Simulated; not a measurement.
The numbers below are computed, except where a source is named.
All-electron atom: Mc I in [Rn] 5f14 6d10 7s2 7p3 (a chosen configuration; the ground configuration is not known). Code: a radial shooting solver on a logarithmic mesh with Libxc functionals. Model: Dirac Kohn-Sham, PBE, spin-unpolarised, spherical densities, finite nucleus; open shells are shared between the two j in proportion to 2j + 1; Fermi nuclear charge, rms radius 6.1 fm (estimated from 0.836 A^(1/3) + 0.57 fm). Some entries of the table are withheld. Estimate them.

orbital  occ.  eigenvalue (hartree)  <r^2> (bohr^2)
1s1/2       2             -7566.421       0.0001280
2s1/2       2             -1558.136        0.001805
2p1/2       2             -1523.514        0.001141
2p3/2       4             -1058.693        0.002288
3s1/2       2             -420.2411             (1)
3p1/2       2             -402.1928         0.01041
3p3/2       4             -289.2829         0.01638
3d3/2       4                   (2)         0.01195
3d5/2       6                   (3)         0.01344
4s1/2       2             -121.7761         0.05408
4p1/2       2             -112.6789         0.05209
4p3/2       4             -80.22478         0.07592
4d3/2       4             -65.87215         0.07169
4d5/2       6             -60.79483         0.07834
4f5/2       6             -42.00057         0.06643
4f7/2       8             -40.49360         0.06932
5s1/2       2             -32.54287          0.2072
5p1/2       2             -28.37966             (4)
5p3/2       4             -18.91112             (5)
5d3/2       4             -12.79495          0.3412
5d5/2       6             -11.48114          0.3729
6s1/2       2              -6.39995          0.8333
6p1/2       2              -4.83286          0.9353
5f5/2       6              -4.20288          0.4892
5f7/2       8              -3.91128          0.5124
6p3/2       4              -2.72337           1.445
6d3/2       4                   (6)           2.300
6d5/2       6                   (7)           2.652
7s1/2       2              -0.66462           4.804
7p1/2       1                   (8)           7.164
7p3/2       2                   (9)           15.33

Answer. 
(1) 3s1/2 <r^2> (bohr^2): 0.01203
(2) 3d3/2 eigenvalue (hartree): -259.9590
(3) 3d5/2 eigenvalue (hartree): -241.3698
(4) 5p1/2 <r^2> (bohr^2): 0.2133
(5) 5p3/2 <r^2> (bohr^2): 0.3062
(6) 6d3/2 eigenvalue (hartree): -0.89093
(7) 6d5/2 eigenvalue (hartree): -0.70990
(8) 7p1/2 eigenvalue (hartree): -0.31323
(9) 7p3/2 eigenvalue (hartree): -0.12139

Run time: the run behind this took 0.4 s of wall time on one thread of Intel Xeon Platinum 8259CL. The host was shared, so the time is rough.
